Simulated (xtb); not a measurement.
Al2Br4Cl2, singlet, at a GFN2-xTB geometry (such geometries of metal compounds can be far from the true shape). Base run: GFN2-xTB run with xtb.

The xtb input:
```
$ xtb mol.xyz --gfn 2 --json

# file mol.xyz
8

Al     1.57595536     0.00517341     0.00804786
Al    -1.57595536    -0.00517341    -0.00804786
Cl    -0.00501825     1.56010127    -0.02019171
Br     2.60933037    -0.00076430     2.00133907
Br     2.62957257     0.01796212    -1.97458581
Cl     0.00501825    -1.56010127     0.02019171
Br    -2.62979808     0.05214538     1.97367844
Br    -2.60910486    -0.06934319    -2.00043169
```

Variants of this job, named by their change:

```tsv
change	ΔE vs base (kJ/mol)	HOMO-LUMO gap (eV)	G_solv (kcal/mol)	SCF cycles
base	0.00	6.41	-	18
alpb = water	-2.39	6.41	-0.57	19
alpb = dmf	-56.6	6.43	-13.62	18
file = coord	0.00	6.41	-	18
etemp = 1000	0.00	6.41	-	18
acc = 0.0001	0.00	6.41	-	27
```

ALPB and GBSA are two models with their own fitted parameters for each solvent, which aren't always the measured dielectric constant.
